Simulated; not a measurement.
Ideal-gas functions of ClH₂InO₂ (`[OH][In]([OH])[Cl]`) at 400 K and 1 bar, from a frequency run at PBE0-D4/def2-TZVP.

Molar mass 184.29 g/mol, point group C2v (symmetry number 2), electronic degeneracy 1, moments of inertia 101.862, 209.209, 311.07 u Å². Harmonic wavenumbers (cm⁻¹, unscaled): 103, 124, 131, 218, 281, 381, 603, 620, 802, 846, 3883, 3885.

Use S(trans) = R[1.5 ln M + 2.5 ln T − 1.1517]; rotational temperatures θ = 24.2544 K / I; S(rot) = R[ln(√π/σ · √(T³/θAθBθC)) + 1.5]; for each mode x = 1.438777 ν̃/T, S = R[x/(eˣ − 1) − ln(1 − e⁻ˣ)] and H = RT x/(eˣ − 1); 1 cm⁻¹ = 0.0119627 kJ/mol; R = 8.31446 J/(mol·K).

Problem. By hand: the entropy, in J/(mol·K).

Solution. Translation 180.0. Rotation: θ = 0.2381, 0.1159, 0.078 K, giving 111.7. Vibration, mode by mode: 16.62, 15.10, 14.65, 10.55, 8.57, 6.32, 3.34, 3.18, 1.90, 1.67, 0.00, 0.00, in all 81.9. Electronic 0.0. Sum 373.6 J/(mol·K).

Problem. By hand: H − E and G − E in kJ/mol, counted from the electronic energy.

Solution. Zero-point energy ½ × 11877 × 0.0119627 = 71.0; thermal vibration 16.6; translation, rotation and pV give 4 RT = 13.3. H − E = 100.9 kJ/mol, and G − E = 100.9 − 400 × 373.6/1000 = -48.5 kJ/mol.

Vibration gives 22 % of the entropy, 46.4 J/(mol·K) of it from the modes under 150 cm⁻¹: soft modes count most, and the harmonic formula is weakest for them. The sum counts one conformer and one mirror image; others add a mixing term.

Wall times of runs on this molecule (6 atoms): PBE0-D4/def2-TZVP relaxation, 7.5 s; PBE0-D4/def2-TZVP vibrational analysis, 41 s. They ran on 2 threads (processor not recorded). The program was a development build.
